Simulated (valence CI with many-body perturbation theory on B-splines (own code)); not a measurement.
**Energy levels of Mt70+**

Calculated by configuration interaction combined with many-body perturbation theory (CI+MBPT): three valence electrons over a frozen Dirac-Fock core [Kr], a basis of 9 s, 9 p, 10 d, 8 f, 5 g, 3 h, 1 i functions for each j, with the one-electron correlation potential Σ1, the two-electron term Σ2, the three-electron term Σ3, Breit, model QED; selected CI, second order for the rest (own B-spline code, finite nucleus).

The last digits are not significant, and no measured levels were compared; by estimate large intervals hold to a few tenths of a per cent, small ones and those within an open d or f shell to about a per cent. The list stops below the first excitations out of the core. Only levels of the ground parity were solved; by the run's estimate the other parity begins above the list, which can be wrong where configurations are misplaced.

Levels 1 to 7 of 7, with energies above the lowest level, (4d3/2^3) J=3/2. "Leading %" is the weight of the configuration and term that name the level; weights of strongly mixed levels are sums over their largest components and can fall short. In the jj column 3d3/2^4 stands for four electrons in 3d with j = 3/2. Lifetimes count E1, E2, E3, M1 and M2 decay at the calculated energies, and are blank where another channel may lead or the interval is too uncertain; long ones can be off by a factor of two.

```
No.  Configuration  Term    J  E (eV)  Leading %      g  Lifetime  Second component             Leading jj
  1            4d³    ²D  3/2    0.00         44  0.764                 37 % 4d³ ⁴F        4d3/2^3 (100 %)
  2            4d³    ⁴F  5/2  133.87         77  1.060   38.3 ns       20 % 4d³ ²D  4d3/2^2 4d5/2 (100 %)
  3            4d³    ⁴P  3/2  137.42         38  1.143   49.5 ns       35 % 4d³ ⁴F  4d3/2^2 4d5/2 (100 %)
  4            4d³    ²H  9/2  140.70         51  1.016                 40 % 4d³ ²G  4d3/2^2 4d5/2 (100 %)
  5            4d³    ²G  7/2  141.26         51  1.024   20.3 μs       26 % 4d³ ²F  4d3/2^2 4d5/2 (100 %)
  6            4d³    ⁴P  1/2  141.28         55  1.755    134 ns       45 % 4d³ ²P  4d3/2^2 4d5/2 (100 %)
  7            4d³    ²D  5/2  157.89         54  1.188    667 ns       25 % 4d³ ²F  4d3/2^2 4d5/2 (100 %)
```

The ionisation energy to 4d² ³F2 of the next ion comes out as 5257.5 eV (NIST: 5250 ± 60 eV (theoretical)). All 7 levels together are meant to be complete up to 240.35 eV.

The run behind this took 56 s of wall time on one thread of Arm Neoverse V1. The host was shared, so the time is rough.
